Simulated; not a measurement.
Fr III, configuration [Hg] 6p5.

All-electron calculation, scalar-relativistic Kohn-Sham, MS2 meta-GGA, spin-polarised, spherical densities, finite nucleus; open shells are filled with parallel spins first (spin-orbit coupling, left out, can overturn this in heavy ions); meta-GGA in the generalised Kohn-Sham scheme; Fermi nuclear charge, rms radius 5.6951 fm. Program: a radial shooting solver on a logarithmic mesh with Libxc functionals.

Energy parts (Ry):
part                        energy
total                  -48493.8848
kinetic                 55787.2774
electron-nucleus      -121675.4203
Hartree                 18245.8078
exchange-correlation     -851.5497

Orbitals (lengths in bohr, moments of r in powers of bohr; <r^-3> diverges for s and p1/2; r(max) is where P^2 peaks; r(90%) holds 90 % of the orbital's charge):
| orbital | occ. | eigenvalue (Ry) | r(max) | r(90%) | <r^-3> | <r^4> |
|---|---|---|---|---|---|---|
| 1s up | 1 | -7451.958 | 0.008949 | 0.0273 | - | 2.623e-07 |
| 1s down | 1 | -7451.956 | 0.008949 | 0.0273 | - | 2.623e-07 |
| 2s up | 1 | -1365.167 | 0.05250 | 0.0969 | - | 0.00003685 |
| 2s down | 1 | -1365.166 | 0.05250 | 0.0969 | - | 0.00003685 |
| 2p up | 3 | -1154.097 | 0.04427 | 0.0934 | 37580 | 0.00003195 |
| 2p down | 3 | -1154.095 | 0.04427 | 0.0934 | 37580 | 0.00003195 |
| 3s up | 1 | -338.0590 | 0.1482 | 0.235 | - | 0.001306 |
| 3s down | 1 | -338.0573 | 0.1482 | 0.235 | - | 0.001306 |
| 3p up | 3 | -278.4210 | 0.1496 | 0.244 | 8917 | 0.001505 |
| 3p down | 3 | -278.4192 | 0.1496 | 0.244 | 8917 | 0.001505 |
| 3d up | 5 | -222.1560 | 0.1222 | 0.230 | 1038 | 0.001160 |
| 3d down | 5 | -222.1543 | 0.1222 | 0.230 | 1038 | 0.001160 |
| 4s up | 1 | -82.96708 | 0.3316 | 0.500 | - | 0.02732 |
| 4s down | 1 | -82.96530 | 0.3316 | 0.500 | - | 0.02732 |
| 4p up | 3 | -63.40592 | 0.3517 | 0.541 | 2266 | 0.03718 |
| 4p down | 3 | -63.40424 | 0.3517 | 0.541 | 2266 | 0.03718 |
| 4d up | 5 | -42.16255 | 0.3560 | 0.580 | 237.5 | 0.04824 |
| 4d down | 5 | -42.16031 | 0.3560 | 0.580 | 237.6 | 0.04824 |
| 4f up | 7 | -19.17129 | 0.3145 | 0.622 | 51.05 | 0.06428 |
| 4f down | 7 | -19.16826 | 0.3145 | 0.621 | 51.05 | 0.06427 |
| 5s up | 1 | -17.53853 | 0.7044 | 1.06 | - | 0.5610 |
| 5s down | 1 | -17.53568 | 0.7045 | 1.06 | - | 0.5614 |
| 5p up | 3 | -11.80294 | 0.7827 | 1.21 | 478.0 | 0.9403 |
| 5p down | 3 | -11.80186 | 0.7829 | 1.21 | 477.6 | 0.9384 |
| 5d up | 5 | -5.44022 | 0.9048 | 1.52 | 38.16 | 2.329 |
| 5d down | 5 | -5.43437 | 0.9046 | 1.51 | 38.26 | 2.291 |
| 6s up | 1 | -3.26308 | 1.582 | 2.51 | - | 17.07 |
| 6s down | 1 | -3.19090 | 1.574 | 2.49 | - | 16.69 |
| 6p up | 3 | -2.02124 | 1.903 | 3.07 | 66.23 | 38.66 |
| 6p down | 2 | -1.94671 | 1.904 | 3.10 | 65.95 | 39.99 |
| 7s down | 0 | -0.85087 | 3.794 | 5.83 | - | 504.1 |
| 7s up | 0 | -0.84526 | 3.850 | 5.89 | - | 523.6 |
| 6d up | 0 | -0.80337 | 2.734 | 4.92 | 3.245 | 245.2 |
| 6d down | 0 | -0.78524 | 2.837 | 4.98 | 2.925 | 259.4 |

The highest occupied level is 6p down at -26.486 eV. Summed over all electrons, <r^2> = 56.94 bohr^2, which gives a Langevin (diamagnetic) susceptibility term of -45.1 x 10^-6 cm^3/mol.

The calculation behind this needed 0.36 s of wall time on one thread (processor not recorded).
